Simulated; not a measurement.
Reaction (hydrogenolysis of a Zn–N bond): `[NH2][Zn][Br]` + H₂ → `[ZnH][Br]` + NH₃

Isolated molecules relaxed with PBE0-D4/def2-TZVP; ΔE leaves out vibrations. CBS: MP2 limit from def2 TZ/QZ plus the TZ coupled-cluster correction, frozen cores. This one scheme is used for every species. DFT in def2-TZVPP. B3LYP here is the variant with VWN-RPA as its local correlation; programs differ in this. HSE06 is defined as in plane-wave codes. For Br outer-core shells are correlated without core-valence functions, which leaves a few kJ/mol of doubt a bond. Scalar relativity is left out up to krypton. Each species was taken in one conformer, which may not be the lowest.

```csv
level,ΔE (kJ/mol),difference from CCSD(T)/CBS
LDA (SPW92),-15.7,-7.3
PBE-D4,-15.3,-6.9
revPBE-D4,-13.7,-5.3
B97M-V,-28.9,-20.5
PBE0-D4,-20.1,-11.7
B3LYP-D4,-17.6,-9.2
r2SCANh-D4,-15.9,-7.5
r2SCAN0-D4,-18.4,-10.0
HSE06-D4,-20.0,-11.6
BHLYP-D4,-22.3,-13.9
CAM-B3LYP-D4,-18.6,-10.2
ωB97X-V,-16.9,-8.5
ωB97M-V,-19.2,-10.8
B2PLYP,-14.9,-6.5
PBE-QIDH,-16.2,-7.8
revPBE,-19.4,-11.0
BLYP,-18.1,-9.7
r2SCAN,-14.7,-6.3
B3LYP,-21.6,-13.2
r2SCANh,-16.6,-8.2
r2SCAN0,-19.2,-10.8
HSE06,-22.0,-13.6
BHLYP,-25.7,-17.3
CAM-B3LYP,-20.9,-12.5
LC-ωPBE,-18.6,-10.2
RPA@PBE/def2-TZVPP,-15.0,-6.6
HF/def2-SVP,-42.4,-34.0
MP2/def2-SVP,-16.2,-7.8
CCSD/def2-SVP,-25.9,-17.5
CCSD(T)/def2-SVP,-23.8,-15.4
HF/def2-TZVPP,-34.9,-26.5
MP2/def2-TZVPP,-4.6,3.8
SCS-MP2/def2-TZVPP,-9.6,-1.2
CCSD(T)/def2-TZVPP,-13.9,-5.5
HF/def2-QZVPP,-32.3,-23.9
MP2/def2-QZVPP,-0.5,7.9
SCS-MP2/def2-QZVPP,-5.8,2.6
CCSD/def2-QZVPP,-14.5,-6.1
CCSD(T)/def2-QZVPP,-10.0,-1.6
MP2/CBS(def2),0.9,9.3
CCSD(T)/CBS,-8.4,0
```

Largest T1 diagnostic among the species: 0.012.

From PBE to PBE0 (25 % exact exchange), in def2-TZVPP and without D4, ΔE moves by −4.5 kJ/mol. In def2-TZVPP, CCSD(T) changes the Hartree–Fock value by +21.0 kJ/mol (the triples alone add +4.1 kJ/mol) and MP2 by +30.3 kJ/mol.

Wall times of runs on species here (2 to 5 atoms): CCSD(T)/def2-SVP single point (2 runs), 0.1 to 0.51 s each; PBE0-D4/def2-TZVPP single point (4 runs), 0.05 to 3.4 s each; BHLYP-D4/def2-TZVPP single point (4 runs), 0.1 to 3.7 s each; B97M-V/def2-TZVPP single point (4 runs), 0.15 to 10 s each; LC-wPBE/def2-TZVPP single point (3 runs), 0.75 to 7.5 s each; PBE0-D4/def2-TZVP vibrational analysis (3 runs), 0.15 to 88 s each. They ran on 2 threads of AMD EPYC 7R13 (where recorded). Some hosts were shared with other jobs. The program was a development build.
